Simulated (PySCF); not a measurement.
# The second ionisation energy along the noble gases

All values are computed (PySCF 2.14, energy differences of UHF-based or UKS calculations, no spin-orbit coupling). Values in eV. The last column holds reference values (NIST; (s) semi-empirical, (t) theoretical, else measured). Unmarked ones compare directly (S terms, centres of terms, or small fine structure); those marked * lie between the lowest fine-structure levels and include a spin-orbit shift.

```
                            element                                   configurations     UHF     LDA     PBE    PBE0  CCSD (valence)  CCSD(T) (valence)           reference
 He (aug-cc-pVTZ-DK, spin-free X2C)                               1s1 → no electrons  54.396  52.821  54.238  54.316             n/a                n/a          54.418 (t)
 Ne (aug-cc-pVTZ-DK, spin-free X2C)                      [He] 2s2 2p5 → [He] 2s2 2p4  39.247  41.414  41.130  40.990          40.676             40.709            40.963 *
 Ar (aug-cc-pVTZ-DK, spin-free X2C)                      [Ne] 3s2 3p5 → [Ne] 3s2 3p4  26.359  27.804  27.584  27.597          27.324             27.360            27.630 *
 Kr (aug-cc-pVTZ-DK, spin-free X2C)            [Ar] 3d10 4s2 4p5 → [Ar] 3d10 4s2 4p4  23.232  24.611  24.304  24.344          24.078             24.110            24.360 *
Xe (aug-cc-pVTZ-DK3, spin-free X2C)            [Kr] 4d10 5s2 5p5 → [Kr] 4d10 5s2 5p4  20.069  21.384  21.059  21.107          20.824             20.855        20.975 (s) *
Rn (aug-cc-pVTZ-DK3, spin-free X2C)  [Xe] 4f14 5d10 6s2 6p5 → [Xe] 4f14 5d10 6s2 6p4  18.843  20.171  19.818  19.861          19.563             19.593  18.99 ± 0.06 (t) *
```

For a one-electron ion UHF is exact up to the basis, with infinite nuclear mass and no QED.

For Rn a determinant mixes LS terms or the coupling is close to jj, so these rows are model values.

"Valence" correlates the outer s and p shells and, in groups 3 to 12 and the f block, the outer d or f shell, open or full, or the next shell where the ion has no valence electron left; the wider scheme adds the next inner shell.
